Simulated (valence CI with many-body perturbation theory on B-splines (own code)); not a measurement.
## Which ion has this spectrum?

A relativistic CI+MBPT calculation for an atom or ion with 49 electrons gives these levels (cm⁻¹):

```
   J  Parity       E     g
 9/2     odd     0.0  0.81
 3/2     odd   63314  0.79
 5/2     odd  103714  0.80
11/2     odd  144487  0.97
 9/2     odd  178183  0.99
13/2     odd  199165  1.01
 5/2     odd  201712  0.99
 3/2     odd  203997  1.28
 7/2     odd  205109  0.99
15/2     odd  229536  1.02
 7/2     odd  233095  1.06
 1/2     odd  252937  0.24
 5/2     odd  253574  1.09
 3/2     odd  254097  1.05
```

The energies are calculated, and their last digits are not significant.

(1) Which is it?
A. Bk48+
B. Es50+
C. Fm51+
D. Cm47+

Answers

(1) A. Bk48+, ground level (4f5/2^3) J=9/2.

The calculation behind this took 89 s (wall time) on one thread of Intel Xeon at 2.3 GHz. The host was shared with other jobs.
